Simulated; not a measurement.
A set of 12 reactions (redistribution), with CCSD(T)/CBS values in kJ/mol:

```
                                                                                                 reaction     ΔE
                                  `O[Si]1([SnH3])CO1` + `S=C[SiH2]S` → `S=C[SiH2][SnH3]` + `O[Si]1(S)CO1`  -16.6
                                 `[GeH3][O][GeH3]` + `[SiH3]C1CO1` → `[GeH3][CH]1CO1` + `[SiH3][O][GeH3]`  -61.5
                                                   `FC[S][SnH2][Cl]` + `BCO` → `[OH][SnH2][Cl]` + `BCSCF`  -19.6
`[OH][Zr]([OH])([OH])[Cl]` + `C[NH][In]([CH3])[Cl]` → `C[NH][Zr]([OH])([OH])[OH]` + `[CH3][In]([Cl])[Cl]`    8.5
    `CO[SiH](O)[GeH2][OH]` + `[F][Ti]([F])([F])[SeH]` → `[OH][GeH2][SiH](O)F` + `C[O][Ti]([F])([F])[SeH]`  -23.1
                  `CO[SiH2]S[SiH2]Cl` + `O[SiH](F)O[SiH2]Cl` → `CO[SiH2]O[SiH](O)F` + `Cl[SiH2]S[SiH2]Cl`   -5.6
                                `C=C[SiH](O)O[SiH2]O` + `CCB(Cl)Cl` → `C[SiH](O)O[SiH2]O` + `C=CCB(Cl)Cl`  -13.2
                                         `CO[SiH](O)Cl` + `C=CC(N)[SeH]` → `C=C[Si](O)(Cl)OC` + `NC[SeH]`  -25.0
          `[CH3][Al]([F])[SiH2]F` + `N[SiH2]O[SiH](N)F` → `[CH3][AlH][SiH2]F` + `N[Si@@H](F)O[Si@@H](N)F`   35.3
                                           `[F][AlH][SeH]` + `FBN[SiH3]` → `[SiH3][NH][AlH][SeH]` + `FBF`   52.4
                        `FC[SiH]([SiH3])S` + `[CH3][GeH2][F]` → `[SiH3][SiH2]S` + `[CH3][GeH]([F])[CH2]F`    4.2
                        `[SiH3][AlH][Br]` + `[BH2][SnH2][CH2]F` → `F[CH2][AlH][Br]` + `[BH2][SnH2][SiH3]`  -36.2
```

Computed with an electronic-structure code on PBE0-D4/def2-TZVP structures; ΔE is electronic, products minus reactants. CBS: MP2 limit from def2 TZ/QZ plus the TZ coupled-cluster correction, frozen cores. This one scheme is used for every species. Functionals use def2-TZVPP. Elements past krypton have def2 core potentials. For Br, Ge, In, Se, Sn, Ti, Zr outer-core shells are correlated without core-valence functions, which leaves a few kJ/mol of doubt a bond. Scalar relativity is left out up to krypton. One conformer a species, not always the lowest. Close contacts that the SMILES don't draw, and that count in the energies: O···B 1.68 Å in `BCO`.

**Question.** Give the mean, mean absolute and largest difference (level minus CCSD(T)/CBS, kJ/mol) for: PBE-D4, r2SCAN-D4, PBE0-D4, B2PLYP, PBE, r2SCAN, PBE0, HF/def2-TZVPP, MP2/def2-TZVPP, SCS-MP2/def2-TZVPP, CCSD/def2-TZVPP, CCSD(T)/def2-TZVPP, HF/def2-QZVPP, SCS-MP2/def2-QZVPP. (Best estimate.)

**Answer.** The calculation gave: 
```
             level  mean  mean absolute  largest
            PBE-D4   2.8            4.8     15.3
         r2SCAN-D4   0.7            3.5     12.0
           PBE0-D4   1.2            3.6     11.4
            B2PLYP  -0.1            1.5     -3.4
               PBE   2.6            4.6     12.9
            r2SCAN   0.7            3.2     11.8
              PBE0   1.0            3.1      9.1
     HF/def2-TZVPP  -3.7            5.0    -25.0
    MP2/def2-TZVPP  -0.3            2.2     -4.2
SCS-MP2/def2-TZVPP  -0.2            1.3      3.3
   CCSD/def2-TZVPP  -0.4            1.8      4.0
CCSD(T)/def2-TZVPP   0.2            2.1      4.6
     HF/def2-QZVPP  -3.7            5.2    -27.6
SCS-MP2/def2-QZVPP  -0.3            1.1     -5.0
```

The largest T1 diagnostic in the set is 0.023, for `[F][Ti]([F])([F])[SeH]` (customary mark 0.02).

CCSD(T)/CBS is a level of theory with its own doubt, and the functionals carry their triple-zeta basis error, so these figures describe this set and don't rank the functionals.

Wall-clock times of runs on species here (4 to 15 atoms): PBE-D4/def2-TZVPP single point (48 runs), 0.75 to 12 s each on 2 to 8 threads, plus one NVIDIA H100 GPU for 9 of the runs; PBE0-D4/def2-TZVPP single point (48 runs), 0.6 to 19 s each on 2 to 8 threads, plus one NVIDIA H100 GPU for 9 of the runs; MP2/def2-QZVPP single point (46 runs), 3.1 to 40 s each on 2 to 8 threads, plus one NVIDIA H100 GPU for 12 of the runs; CCSD(T)/def2-QZVPP single point (2 runs), 14 to 46 s each on 2 threads, plus one NVIDIA H100 GPU for one of the runs; CCSD(T)/def2-TZVPP single point (48 runs), 3.4 s to 9.1 min each on 2 to 8 threads, plus one NVIDIA H100 GPU for 13 of the runs; PBE0-D4/def2-TZVP vibrational analysis (26 runs), 14 s to 3.3 min each on 2 to 8 threads. They ran on various AMD EPYC, Arm Neoverse and Intel Xeon processors (where recorded). Some hosts and some GPUs were shared, and the program was a development build.
